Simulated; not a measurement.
Results of a calculation; reference values are marked as such.
The platinum ion Pt70+, configuration [He] 2s2 2p3.5 3s0.5 (fractional occupations, a model configuration). Level of theory: scalar-relativistic Kohn-Sham, Wu-Cohen GGA, spin-polarised, spherical densities, point nucleus; open shells are filled with parallel spins first (spin-orbit coupling, left out, can overturn this in heavy ions) (a radial shooting solver on a logarithmic mesh with Libxc functionals).

Normalised radial functions P(r) = r R(r), r in bohr:

```
   r/bohr * 2p down, o 3s up (the largest magnitude, 3.86, reaches the edge; | marks zero, & curves that meet)
0.0009808                             *  o
 0.001217                             *  o
 0.001511                             *   o
  0.00186                             *   o
 0.002309                             |*   o
 0.002865                             |*    o
 0.003556                             |*    o
 0.004378                             | *    o
 0.005434                             |  *   o
 0.006744                             |   *   o
 0.008303                             |    *  o
  0.01031                             |      &
  0.01279                             |     o  *
  0.01575                             |   o       *
  0.01954                             |o             *
  0.02426                          o  |                  *
   0.0301                      o      |                     *
  0.03706                   o         |                        *
    0.046                 o           |                          *
  0.05709                  o          |                          *
  0.07029                       o     |                       *
  0.08724                             | o                *
   0.1083                             |          o *
   0.1333                             |       *         o
   0.1654                             |  *                o
   0.2053                             |*              o
   0.2548                             *         o
   0.3138                             *   o
   0.3894                             *o
   0.4833                             &
```

2p down: eigenvalue -18671.0 eV, 0 radial nodes, <r> = 0.0632 bohr, 90 % of the charge inside 0.102 bohr. 3s up: eigenvalue -8602.1 eV, 2 radial nodes at r = 0.0203, 0.0833 bohr, <r> = 0.167 bohr, 90 % of the charge inside 0.242 bohr.

Timing: the run behind this took 0.1 s of wall time on one thread (processor not recorded).
